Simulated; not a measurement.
Fractional charge and spin in the 7s shell of rutherfordium: the spin-up occupation runs from 0 to 1 and the spin-down occupation from 0 to 1; the fullest corner is Rf, [Rn] 5f14 6d(up 1, down 1) 7s(up 1, down 1). Calculated with a radial shooting solver on a logarithmic mesh with Libxc functionals: scalar-relativistic Kohn-Sham, PBE, spin-polarised, spherical densities, point nucleus. Energy (eV) minus the two flat planes that join the four corners (they meet along the diagonal where the two added fractions sum to one electron); zero is where a piecewise linear energy would lie.

down \ up       0     0.5       1
0           0.000  -0.810   0.000
0.5        -0.810   0.186  -0.712
1           0.000  -0.712   0.000

Corners above the fullest one (they belong to Rf+ and the next ion): (up 1, down 0) 8.647 eV, (up 0, down 1) 8.647 eV, (up 0, down 0) 24.141 eV. With half an added electron in each spin the energy lies 0.186 eV from the planes, and with half an added electron in spin up alone -0.810 eV. The planes are only a guide here: the flat-plane condition holds for ground states with one frontier orbital, while this shell lies below other occupied shells, so the corners above the fullest one are inner-hole states and not the ground states of those ions.

Cost: 6 timed runs behind this needed 0.55 to 0.6 s of wall time each (median 0.57 s), on one thread (processor not recorded).
